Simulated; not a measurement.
A set of 12 reactions (group exchange), with CCSD(T)/CBS values in kJ/mol:

| reaction | ΔE |
| --- | --- |
| `C[Si@@H](O)[Si@H](O)Cl` + `FCS` → `C[SiH](O)S` + `O[SiH](Cl)CF` | -117.2 |
| `[CH3][GeH]([F])[SeH]` + `O[SiH2][SiH3]` → `O[SiH]([SiH3])[SeH]` + `[CH3][GeH2][F]` | -9.2 |
| `NC[SiH2]P` + `NS` → `PS` + `NC[SiH2]N` | -137.9 |
| `[F][GeH2][F]` + `NC(N)=CO` → `[OH][GeH]([F])[F]` + `C=C(N)N` | -149.5 |
| `[F][GeH2][F]` + `C[SiH3]` → `[F][GeH2][CH2][SiH3]` + H–F | 62.0 |
| `O=C([SeH])O[SiH3]` + `CO[SiH2]F` → `CO[SiH](F)[SiH3]` + `O=C(O)[SeH]` | 90.5 |
| `C[N](C)[Ga]([Cl])[Cl]` + SiH₄ → `[SiH3][Ga]([Cl])[Cl]` + `CNC` | 20.8 |
| `C[CH](Cl)[GeH2][F]` + CH₄ → `[CH3][GeH2][F]` + `CCCl` | -2.6 |
| `BNC` + `B[SiH2]OCC` → `BO[SiH2]B` + `CCNC` | -5.8 |
| `F[BH][SnH2][SiH3]` + `CC` → `CBF` + `[CH3][SnH2][SiH3]` | -57.5 |
| `[NH2][GeH2][SiH2]Cl` + `[AlH2][NH][SiH3]` → `[SiH3][NH][AlH][SiH2]Cl` + `[NH2][GeH3]` | 5.9 |
| `C[CH2][Mg][O]C` + `CSS` → `C[O][MgH]` + `CCSSC` | 1.3 |

Computed with an electronic-structure code on PBE0-D4/def2-TZVP structures; ΔE is electronic, products minus reactants. CCSD(T)/CBS is the MP2 limit (def2-TZVPP, def2-QZVPP) plus CCSD(T) − MP2 in def2-TZVPP, frozen cores. This one scheme is used for every species. Functionals use def2-TZVPP. B3LYP here is the variant with VWN-RPA as its local correlation; programs differ in this. def2 core potentials past Kr. For Ga, Ge, Mg, Se, Sn outer-core shells are correlated without core-valence functions, which leaves a few kJ/mol of doubt a bond. Scalar relativity is left out up to krypton. Each species was taken in one conformer, which may not be the lowest.

Give the mean, mean absolute and largest difference (level minus CCSD(T)/CBS, kJ/mol) for: PBE-D4, PBE0-D4, ωB97X-V, ωB97M-V, B2PLYP, PBE, r2SCAN, B3LYP, HF/def2-TZVPP, CCSD/def2-TZVPP, HF/def2-QZVPP, MP2/def2-QZVPP, SCS-MP2/def2-QZVPP, MP2/CBS(def2). (Best estimate.)

The calculation gave: 
```tsv
level	mean	mean absolute	largest
PBE-D4	1.0	10.9	-28.7
PBE0-D4	-0.7	8.1	-20.8
ωB97X-V	1.1	5.3	15.6
ωB97M-V	0.3	3.7	12.1
B2PLYP	1.7	3.6	19.4
PBE	1.4	11.6	-29.1
r2SCAN	0.0	5.0	18.2
B3LYP	2.5	7.7	25.5
HF/def2-TZVPP	0.3	10.7	34.4
CCSD/def2-TZVPP	0.8	2.3	8.4
HF/def2-QZVPP	0.6	11.1	37.2
MP2/def2-QZVPP	-0.6	4.9	10.1
SCS-MP2/def2-QZVPP	1.0	4.9	12.2
MP2/CBS(def2)	-1.1	5.0	8.7
```

The largest T1 diagnostic in the set is 0.014, for `F[BH][SnH2][SiH3]` (customary mark 0.02).

CCSD(T)/CBS is a level of theory with its own doubt, and the functionals carry their triple-zeta basis error, so these figures describe this set and don't rank the functionals.

Wall-clock times of runs on species here (2 to 14 atoms): PBE-D4/def2-TZVPP single point (46 runs), 0.2 to 6 s each on 2 to 4 threads, plus one NVIDIA H100 GPU for one of the runs; B97M-V/def2-TZVPP single point (36 runs), 0.45 to 14 s each on 2 to 4 threads; MP2/def2-QZVPP single point (37 runs), 4.6 to 38 s each on 2 to 4 threads, plus one NVIDIA H100 GPU for 2 of the runs; PBE0-D4/def2-TZVP vibrational analysis (36 runs), 1.2 s to 4 min each on 2 to 4 threads, plus one NVIDIA H100 GPU for one of the runs. They ran on various AMD EPYC, Arm Neoverse and Intel Xeon processors (where recorded). Some hosts and some GPUs were shared, so the times are rough. The program was a development build.
